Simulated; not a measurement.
The gradient vanishes at this geometry of B2H2 (point group D2h).

```xyz
4

B      0.0000     0.0000    -0.7870
B      0.0000     0.0000     0.7870
H      1.0646     0.0000     0.0000
H     -1.0646     0.0000     0.0000
```
Charge 0, spin multiplicity 1.

Question: A frequency calculation with PBE/6-31G, restricted as run follows. What does it show?

Answer: First-order saddle, 1183i cm⁻¹. Vibrational wavenumbers (cm⁻¹): 1183i, 555, 1142, 1685, 2258, 2273. The lowest imaginary mode moves mainly H4, H3. Stepping along it and relaxing lowers the energy by 104.5 kJ/mol: the network is kept, and the end is three-dimensional, 5 bonds (2 B with 3 neighbours, 2 H with 2 neighbours) (that point against this one: B–H 1.42 against 1.32 Å; sorted bond angles differing by up to 26°; H–B–B–H torsions 102° against 180°), and the point group is then C2v (minimum). Another start of this set ends 141.9 kJ/mol lower than the final point (linear HB=BH; D∞h). That is also a restricted closed-shell singlet; the ground state of linear HBBH is a triplet, which was not computed here.
